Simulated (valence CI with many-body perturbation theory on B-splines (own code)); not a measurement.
Values are calculated unless marked as measured or tabulated.
**At¹⁴⁺: input, log and results**

The program does CI of the valence electrons with many-body perturbation theory for a frozen closed Dirac-Fock core.

Command, and the settings that its task file holds:

```sh
python run_cv.py task.json out
```

```
atom At  Z=85  mass_number=210  rms_radius_fm=5.5391
core [Xe] 4f14
valence 5d4
avg = 1
basis = S
breit = 1
cap = 10000
capref = 1200
cscale = 1
de = 0.0
dress = 0
eps = 2e-08
extrap = 1
h = 0.27
hh = 1
l2 = 3
lcore = 6
maxit = 60
n2 = 5
natural = 1
nlev = 20
nno = [3, 3, 3, 3, 1]
nroot = 26
nsp = [3, 3, 2, 2, 0]
pt2 = 1
qed = 1
rpa = 1
s1 = 1
s2 = 1
s3 = 1
screen = 1
tol = 2e-05
whole = 1
```

(1) What became of the run, and why?

Answers

(1) It gave no result: the electrons of core and valence do not add up to the charge. The program said: "core and valence hold 72 electrons, the ion has 71".
